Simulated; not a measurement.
All-electron atom: Pu4+ in [Rn] 5f4. Calculated with a radial shooting solver on a logarithmic mesh with Libxc functionals: scalar-relativistic Kohn-Sham, exchange-only PBE, spin-polarised, spherical densities, point nucleus; open shells are filled with parallel spins first (spin-orbit coupling, left out, can overturn this in heavy ions).

Radial electron density D(r) = 4 pi r^2 rho(r):

r (bohr)   D(r) (e/bohr)   spin D(r)
0.0007228          16.49  -0.0000267
0.0008415          20.11  -0.0000324
0.0009796          24.42  -0.0000391
0.00114            29.52  -0.0000470
0.001317           35.17  -0.0000555
0.001533           42.07  -0.0000657
0.001785           49.97  -0.0000772
0.002078           58.89  -0.0000898
0.002419           68.76   -0.000103
0.002816           79.43   -0.000117
0.003279           90.61   -0.000131
0.003817           101.9   -0.000143
0.004443           112.7   -0.000154
0.005173           122.4   -0.000163
0.005974           129.7   -0.000169
0.006955           134.9   -0.000175
0.008096           136.8   -0.000182
0.009426           135.4   -0.000198
0.01097            131.3   -0.000231
0.01277            125.7   -0.000297
0.01487            121.0   -0.000414
0.01731            119.8   -0.000606
0.02015            124.5   -0.000895
0.02346            136.0    -0.00130
0.02731            152.8    -0.00184
0.03155            169.8    -0.00247
0.03672            182.9    -0.00321
0.04275            185.6    -0.00383
0.04977            176.6    -0.00367
0.05794            160.9   -0.000990
0.06745            148.7     0.00813
0.07853            149.3      0.0312
0.09142            162.6      0.0799
0.1064             177.2       0.169
0.1239             177.1       0.311
0.1431             157.9       0.492
0.1666             128.9       0.707
0.1939             111.7       0.887
0.2258             115.8       0.951
0.2628             128.5       0.831
0.306              127.4       0.533
0.3562             104.9       0.175
0.4146             74.00     -0.0189
0.4827             52.15       0.181
0.562              43.97       0.881
0.6542             41.36        1.95
0.7555             36.54        2.99
0.8796             28.33        3.72
1.024              20.59        3.86
1.192              15.45        3.42
1.388              12.08        2.62
1.616              8.999        1.73
1.881              5.827       0.963
2.189              3.115       0.451
2.549              1.339       0.176
2.967             0.4519      0.0574
3.427             0.1249      0.0168
3.99             0.02340     0.00375
4.644           0.003032    0.000640
5.407          0.0002623   0.0000780

D(r) has 4 maxima, at r = 0.00816, 0.0411, 0.115, 0.282 bohr, and minima at 0.0166, 0.0725, 0.202 bohr, inside which lie 1.83, 10.82, 30.11 electrons.

Cost: the run behind this took 0.5 s of wall time on one thread (processor not recorded).
